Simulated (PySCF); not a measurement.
Species: RuCp(CO)2(SiH3), C₇H₈O₂RuSi (singlet state).
Bonds: Ru1–C2, Ru1–C3, Ru1–C4, Ru1–C5, Ru1–C6, Ru1–C12, Ru1–C14, Ru1–Si16, C2–C3, C2–C6, C3–C4, C4–C5, C5–C6, C12–O13, C14–O15. Hydrogens: H7 on C2; H8 on C3; H9 on C4; H10 on C5; H11 on C6; H17, H18, H19 on Si16.

Computed by this run: PBE0-D3(BJ)/def2-SVP geometry optimisation, gas phase, def2 core potentials past Kr (PySCF); density fitting, grid level 1; the optimiser is geomeTRIC in internal coordinates, started from a GFN2-xTB structure with every atom displaced at random (about 0.03 Å).

Step 0: E = -21917.5309 eV
```
atom  x, y, z in Å  |  force x, y, z in eV/Å
Ru1     0.2488    0.2558   -0.4188   -2.276   3.585   0.377
C2     -1.0506    0.4467    1.4284    1.161   0.202   0.430
C3     -0.0531    1.4252    1.5129    4.848   0.170   0.450
C4      1.3408    0.7638    1.5151   -8.324  -2.173  -0.979
C5      0.9708   -0.6634    1.3843    1.747   1.058   1.549
C6     -0.4387   -0.8070    1.4165   -0.092  -2.038   0.211
H7     -2.0568    0.6478    1.6119   -2.008   0.211  -0.182
H8     -0.0900    2.5050    1.7074   -0.572  -0.219  -0.403
H9      2.2061    1.2189    1.7593    3.353   1.568   0.446
H10     1.7032   -1.4350    1.6035   -0.072  -0.407  -0.430
H11    -0.9707   -1.7759    1.5436    0.374   0.621  -0.444
C12     1.6636    0.2650   -1.5478   -4.540  -0.780   3.255
O13     2.5025    0.2863   -2.2555    5.591   0.265  -4.445
C14    -0.6690    1.5807   -1.5213    2.410  -3.461   2.134
O15    -1.1143    2.3625   -2.1846   -1.490   2.269  -1.673
Si16   -0.8426   -1.3788   -1.6601    0.278  -1.154  -0.438
H17    -2.2673   -1.5382   -1.3298   -0.660   0.144   0.251
H18    -0.2858   -2.7257   -1.3272    0.115  -0.242   0.094
H19    -0.8596   -1.4403   -3.1531    0.157   0.381  -0.203
```

Step 1: E = -21918.7248 eV
```
atom  x, y, z in Å  |  force x, y, z in eV/Å
Ru1     0.2234    0.2828   -0.3983   -0.342   1.072  -0.402
C2     -1.0326    0.4684    1.4748   -0.630   0.115   0.244
C3     -0.0137    1.4599    1.5273    1.407  -0.797   0.196
C4      1.2315    0.7546    1.5106   -0.016   0.163   0.666
C5      0.9847   -0.6700    1.4445    0.046   0.725   0.746
C6     -0.4309   -0.8186    1.4493    0.140  -0.357   0.161
H7     -2.0941    0.6741    1.6213   -0.018  -0.134  -0.393
H8     -0.0580    2.5394    1.6688   -0.396  -0.040  -0.218
H9      2.1788    1.2482    1.7222    0.204  -0.135  -0.386
H10     1.7294   -1.4481    1.6165   -0.090  -0.010  -0.340
H11    -0.9498   -1.7723    1.5214   -0.136  -0.005  -0.212
C12     1.6768    0.2532   -1.5796   -1.084  -0.253   0.714
O13     2.5653    0.2748   -2.2918    0.762   0.016  -0.561
C14    -0.6455    1.5240   -1.4812    0.651  -0.981   0.245
O15    -1.1364    2.3155   -2.1355   -0.575   0.779  -0.482
Si16   -0.8564   -1.4159   -1.6791   -0.060  -0.554  -0.105
H17    -2.3232   -1.5439   -1.3465    0.070   0.103   0.019
H18    -0.2958   -2.7871   -1.3773    0.005   0.110   0.030
H19    -0.8163   -1.3455   -3.1826    0.062   0.183   0.079
```

Step 2: E = -21918.8882 eV
```
atom  x, y, z in Å  |  force x, y, z in eV/Å
Ru1     0.2163    0.2954   -0.3859   -0.093   0.395  -0.294
C2     -1.0456    0.4644    1.4773    0.106  -0.035   0.152
C3      0.0137    1.4314    1.5410   -0.147   0.398   0.195
C4      1.2516    0.7643    1.5364    0.454   0.015   0.549
C5      0.9849   -0.6394    1.4869    0.027  -0.355   0.356
C6     -0.4313   -0.8228    1.4636    0.198   0.112   0.097
H7     -2.1198    0.6641    1.5573    0.249  -0.020  -0.230
H8     -0.0633    2.5101    1.6478   -0.295   0.103  -0.151
H9      2.2263    1.2508    1.6876   -0.281  -0.254  -0.269
H10     1.7289   -1.4220    1.6177   -0.004  -0.099  -0.262
H11    -0.9496   -1.7781    1.4897   -0.033  -0.073  -0.100
C12     1.6558    0.2352   -1.5712    0.021  -0.173  -0.062
O13     2.5569    0.2406   -2.2854   -0.209  -0.018   0.169
C14    -0.6474    1.5019   -1.4890   -0.040   0.062  -0.207
O15    -1.1724    2.2942   -2.1335   -0.046  -0.025   0.026
Si16   -0.8583   -1.4208   -1.6715   -0.005  -0.182  -0.004
H17    -2.3261   -1.5223   -1.3342    0.095   0.037  -0.013
H18    -0.2911   -2.7882   -1.3853   -0.005   0.072   0.007
H19    -0.7923   -1.2654   -3.1646    0.009   0.040   0.044
```

Step 3: E = -21918.9617 eV
```
atom  x, y, z in Å  |  force x, y, z in eV/Å
Ru1     0.2085    0.3122   -0.3737    0.000   0.164  -0.197
C2     -1.0330    0.4683    1.4800    0.098  -0.071   0.173
C3      0.0180    1.4475    1.5633   -0.114  -0.109   0.052
C4      1.2559    0.7606    1.5732    0.294   0.208   0.236
C5      0.9931   -0.6445    1.5110   -0.225  -0.114   0.097
C6     -0.4220   -0.8228    1.4725    0.056   0.147  -0.010
H7     -2.1065    0.6601    1.4988    0.088   0.030  -0.072
H8     -0.1044    2.5277    1.6275   -0.057  -0.009  -0.044
H9      2.2427    1.2266    1.6718   -0.204  -0.115  -0.112
H10     1.7317   -1.4404    1.5799    0.030  -0.010  -0.135
H11    -0.9462   -1.7773    1.4551   -0.002  -0.007  -0.016
C12     1.6283    0.2121   -1.5624    0.502  -0.060  -0.365
O13     2.5312    0.1901   -2.2799   -0.452  -0.038   0.336
C14    -0.6573    1.5037   -1.4992   -0.302   0.341  -0.189
O15    -1.2077    2.2882   -2.1398    0.245  -0.379   0.225
Si16   -0.8488   -1.4201   -1.6579    0.034   0.109   0.059
H17    -2.3112   -1.5101   -1.3187    0.015  -0.027  -0.016
H18    -0.2677   -2.7761   -1.3768    0.010  -0.007  -0.001
H19    -0.7676   -1.2125   -3.1402   -0.018  -0.053  -0.020
```

**Question.** Estimate the geometry and energy of step 4. (The exact step hangs on the optimiser's Hessian estimate; all steps are aligned on step 3, rigid shifts and turns removed.)

**Answer.** E = -21918.9797 eV, largest force 0.331 eV/Å
```
atom  x, y, z in Å  |  force x, y, z in eV/Å
Ru1     0.2058    0.3251   -0.3693    0.089   0.070  -0.077
C2     -1.0291    0.4713    1.4907    0.043  -0.072   0.095
C3      0.0185    1.4495    1.5807   -0.047  -0.090   0.018
C4      1.2585    0.7626    1.5925    0.016   0.054   0.035
C5      0.9899   -0.6432    1.5128   -0.075  -0.059   0.041
C6     -0.4223   -0.8190    1.4729   -0.026   0.060  -0.042
H7     -2.0996    0.6656    1.4879   -0.010   0.043  -0.013
H8     -0.1222    2.5280    1.6321    0.023   0.002   0.005
H9      2.2454    1.2188    1.6666   -0.033  -0.002  -0.030
H10     1.7267   -1.4439    1.5431    0.027   0.020  -0.059
H11    -0.9495   -1.7717    1.4355    0.012   0.003   0.013
C12     1.6212    0.2014   -1.5628    0.277  -0.023  -0.181
O13     2.5184    0.1528   -2.2823   -0.243  -0.026   0.176
C14    -0.6614    1.5099   -1.4969   -0.180   0.168  -0.083
O15    -1.2158    2.2813   -2.1455    0.104  -0.163   0.072
Si16   -0.8408   -1.4104   -1.6532    0.040   0.103   0.048
H17    -2.3008   -1.5163   -1.3162   -0.015  -0.025  -0.004
H18    -0.2438   -2.7579   -1.3673    0.010  -0.020   0.000
H19    -0.7619   -1.2105   -3.1369   -0.012  -0.041  -0.014
```

The energy changes by -0.0181 eV. The first-order estimate −F·Δx gives -0.0270 eV and the mean of the old and new forces, exact on a quadratic surface, -0.0180 eV. The step makes an angle of 76° with the force vector and moves no atom by more than 0.039 Å.

The cost below is that of the whole optimisation. The run took 11 min of wall time on one thread, Arm Neoverse V2 (aarch64), shared host, and the process peaked at 1.4 GiB of memory.
